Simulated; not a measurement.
Task: These are the eigenvalues of the occupied orbitals of an atom or ion with whole-number occupations (hartree). All-electron calculation, Dirac Kohn-Sham, LB94 model potential, spin-unpolarised, spherical densities, finite nucleus; Fermi nuclear charge, rms radius of each element as measured or else 0.836 A^(1/3) + 0.57 fm. Program: a radial shooting solver on a logarithmic mesh with Libxc functionals.

1s1/2: -5591.716
2s1/2: -1154.504
2p1/2: -1122.805
2p3/2: -882.5670
3s1/2: -360.0161
3p1/2: -345.0065
3p3/2: -287.6830
3d3/2: -264.0070
3d5/2: -253.1300
4s1/2: -149.9354
4p1/2: -142.9345
4p3/2: -125.7934
4d3/2: -114.7793
4d5/2: -111.6112
4f5/2: -97.84037
4f7/2: -96.86702

Which element is it, and in what charge state? The configuration may be excited. Open shells, if any, fill j = l - 1/2 first.

Result: Z = 102, nobelium, charge +49: No49+ in [Kr] 4d10 4f7. The list shows which subshells hold electrons but not how many an open one holds; the 1s level, -5591.7 hartree, gives Z - s = 105.8 by -(Z - s)^2/2, which with screening and relativity narrows Z to a few neighbours, and the depths of the outer levels then fix element, charge and occupations together.

Run time: the run behind this took 0.12 s (wall time) on one thread (processor not recorded).
